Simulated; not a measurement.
**C2HFIn: structure from calculated spectroscopic constants**

These gas-phase data were calculated for one isomer of C2HFIn at PBE0-D3(BJ)/def2-SVP (harmonic, unscaled wavenumbers; equilibrium rotational constants with average atomic masses):

```
rotational constants            : 12.65, 2.32, 1.961 GHz
all wavenumbers above 1500 cm⁻¹ : 3465, 2113
dipole moment                   : 3.11 D (PBE0/def2-TZVPD)
```

Candidates:

(1) `C#[C][In][F]`, a doublet
(2) `F/[C]=[CH]\[In]`, a doublet

Task: Assign the data to one candidate and say why.

Result: Candidate (1). The band at 3465 cm⁻¹ lies where the ≡C–H stretch is expected; (2) has no mode between 3300 and 3560 cm⁻¹.

The same quantities for all candidates:

```
     rotational constants (GHz)  wavenumbers above 1500 cm⁻¹  dipole (D)  E above the lowest, PBE0-D3(BJ)/def2-SVP (kcal/mol)
(1)          12.65, 2.32, 1.961                   3465, 2113        3.11                                                  0.0
(2)          12.89, 2.052, 1.77                   3216, 1675        2.71                                                 10.8
```

Harmonic stretches to hydrogen usually lie a few per cent above observed fundamentals. Open shells are spin-unrestricted. Atoms past krypton carry core potentials. Programs: an electronic-structure code.

Run times: 6 timed runs behind this (inputs of 5 atoms) needed 15 to 87 s of wall time each (median 49 s), on one thread of Arm Neoverse V1. Launch command: `dft run input.yaml --threads 1 --pin off --max-ram 2610MiB --events-out events.jsonl --progress --plain --runs-dir runs`. The hosts were shared, and the program was a development build.
